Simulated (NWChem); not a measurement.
C₂H₄O₃Si; SMILES C1(O[SiH2]O1)C=O

```xyz
10

O      0.0079    -2.7400     0.0000
C      0.3947    -1.6077     0.0000
C     -0.5262    -0.3960     0.0000
O     -0.2181     0.4469    -1.1016
Si     0.2111     1.6618     0.0000
O     -0.2181     0.4469     1.1016
H      1.4836    -1.3365     0.0000
H     -1.5824    -0.7201     0.0000
H     -0.6604     2.8659     0.0000
H      1.6458     2.0509     0.0000
```
Atoms are numbered in this order, from 1.

Structure relaxed at the PBE0/def2-SVP level.

Problem. Give the principal values of the shielding tensors (ppm) of O1, C2, C3, O4, Si5 from B3LYP/6-31G* (spherical d), GIAO (NWChem), with their diamagnetic and paramagnetic parts as GIAO splits them.

Solution. 
```tsv
atom	σ11	σ22	σ33	isotropic	diamagnetic	paramagnetic
O1	-839.6	-379.7	368.1	-283.7	399.4	-683.1
C2	-72.0	12.3	85.4	8.6	251.7	-243.1
C3	66.9	95.0	99.5	87.1	246.5	-159.3
O4	156.6	267.6	302.2	242.1	389.1	-147.0
Si5	340.2	348.5	420.7	369.8	880.6	-510.7
```
